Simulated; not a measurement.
I48+, configuration [He] 2s2 2p0.5 3d0.5 (fractional occupations, a model configuration). Method: Dirac Kohn-Sham, PW91, spin-unpolarised, spherical densities, finite nucleus; open shells fill j = l - 1/2 first; Fermi nuclear charge, rms radius 4.75 fm; computed with a radial shooting solver on a logarithmic mesh with Libxc functionals.

Spin-orbit splittings of the eigenvalues, e(l+1/2) - e(l-1/2), with zeta = 2 splitting/(2l+1) and mean radii in bohr:

shell  occ.  splitting (eV)  zeta (eV)  <r> j=l-1/2  <r> j=l+1/2
2p      0.5           345.9      230.6      0.09220      0.09724
3d      0.5           28.14      11.26       0.2089       0.2113

The calculation behind this took 0.05 s on one thread (processor not recorded).
